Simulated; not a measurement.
A set of 12 reactions (redistribution), with CCSD(T)/CBS values in kJ/mol:

```tsv
reaction	ΔE
`[OH][Ga]([Br])[O][SiH3]` + `C[O][Mg][NH2]` → `[NH2][Mg][O][SiH3]` + `C[O][Ga]([OH])[Br]`	-25.0
`C=C[Si](N)(N)Cl` + `CB(C)CO` → `C=C[Si](N)(N)O` + `CB(C)CCl`	-34.2
`[GeH3][C]#[C][GeH3]` + `CS[SiH2]O` → `O[SiH2][S][GeH3]` + `CC#[C][GeH3]`	-65.4
`[SH][Zn][Cl]` + `COB(Br)Br` → `[Cl][Zn][Br]` + `COB(S)Br`	-44.5
`[CH3][Ga]([SiH3])[SH]` + `Br[SiH]1BC1` → `[SiH3][SiH]1BC1` + `[CH3][Ga]([SH])[Br]`	-30.6
`N[SiH]1CS1` + `OC(F)[SiH2][SiH3]` → `[SiH3][SiH]1CS1` + `N[SiH2]C(O)F`	-4.1
`[OH][SnH2][O][SiH3]` + `[CH3][AlH][CH3]` → `[CH3][AlH][SnH2][OH]` + `CO[SiH3]`	102.9
`FCO[SiH2]F` + `CN([SiH3])[SiH2]F` → `CN([SiH2]F)[SiH2]F` + `FCO[SiH3]`	0.0
`[F][Ge]([F])([SH])[Cl]` + `[Cl][Ge]([Cl])([Cl])[I]` → `[F][Ge]([SH])([Cl])[Cl]` + `[F][Ge]([Cl])([Cl])[I]`	1.5
`FCO[SiH2]F` + `O[SiH2]OBF` → `O[SiH2]O[SiH2]F` + `FBOCF`	-17.7
`O[B](F)[InH2]` + `O[SiH2]PO` → `O[PH][InH2]` + `O[SiH2]B(O)F`	-17.4
`C[O][Al]([CH3])[F]` + `[OH][Ti]([OH])([OH])[F]` → `C[O][Al]([CH3])[OH]` + `[OH][Ti]([OH])([F])[F]`	11.4
```

Isolated molecules relaxed with PBE0-D4/def2-TZVP; ΔE leaves out vibrations. CCSD(T)/CBS adds triple-zeta CCSD(T) − MP2 to the extrapolated MP2 energy (def2 sets, frozen cores). DFT in def2-TZVPP. B3LYP here is the variant with VWN-RPA as its local correlation; programs differ in this. def2 core potentials past Kr. For Br, Ga, Ge, I, In, Mg, Sn, Ti outer-core shells are correlated without core-valence functions, which leaves a few kJ/mol of doubt a bond. Scalar relativity is left out up to krypton. One conformer a species, not always the lowest.

Q: Give the mean, mean absolute and largest difference (level minus CCSD(T)/CBS, kJ/mol) for: PBE-D4, PBE0-D4, B3LYP-D4, ωB97M-V, PBE, r2SCAN, HF/def2-TZVPP, SCS-MP2/def2-TZVPP, CCSD/def2-TZVPP, HF/def2-QZVPP, MP2/def2-QZVPP, SCS-MP2/def2-QZVPP, HF/CBS(def2), CCSD/CBS(def2). (An estimate is asked.)

A: the program gave:
| level | mean | mean absolute | largest |
| --- | --- | --- | --- |
| PBE-D4 | -1.6 | 5.8 | -19.8 |
| PBE0-D4 | -2.1 | 4.7 | -17.8 |
| B3LYP-D4 | -1.2 | 3.2 | -11.0 |
| ωB97M-V | 0.1 | 2.7 | -7.4 |
| PBE | -1.7 | 6.0 | -20.8 |
| r2SCAN | -1.4 | 3.1 | -9.4 |
| HF/def2-TZVPP | -3.1 | 6.7 | -17.2 |
| SCS-MP2/def2-TZVPP | 0.1 | 1.8 | -4.3 |
| CCSD/def2-TZVPP | -0.8 | 1.9 | -4.8 |
| HF/def2-QZVPP | -2.8 | 6.5 | -17.0 |
| MP2/def2-QZVPP | 0.9 | 1.9 | 7.7 |
| SCS-MP2/def2-QZVPP | 0.6 | 1.4 | 4.9 |
| HF/CBS(def2) | -2.8 | 6.5 | -17.1 |
| CCSD/CBS(def2) | -0.2 | 1.0 | 2.5 |

The largest T1 diagnostic in the set is 0.023, for `[OH][Ti]([OH])([OH])[F]` (customary mark 0.02).

CCSD(T)/CBS is a level of theory with its own doubt, and the functionals carry their triple-zeta basis error, so these figures describe this set and don't rank the functionals.

Wall-clock times of runs on species here (3 to 14 atoms): PBE-D4/def2-TZVPP single point (47 runs), 0.9 to 13 s each on 2 to 4 threads, plus one NVIDIA H100 GPU for 3 of the runs; B3LYP-D4/def2-TZVPP single point (47 runs), 1.9 to 17 s each on 2 to 4 threads, plus one NVIDIA H100 GPU for 3 of the runs; B97M-V/def2-TZVPP single point (35 runs), 3.2 to 25 s each on 2 to 4 threads; MP2/def2-QZVPP single point (45 runs), 3.3 to 49 s each on 2 to 4 threads, plus one NVIDIA H100 GPU for 6 of the runs; PBE0-D4/def2-TZVP relaxation (47 runs), 7 s to 2.5 min each on 2 to 4 threads, plus one NVIDIA H100 GPU for 7 of the runs; CCSD(T)/def2-TZVPP single point (45 runs), 3 s to 6.5 min each on 2 to 4 threads, plus one NVIDIA H100 GPU for 7 of the runs. They ran on various AMD EPYC, Arm Neoverse and Intel Xeon processors (where recorded). Some hosts and some GPUs were shared, and the program was a development build.
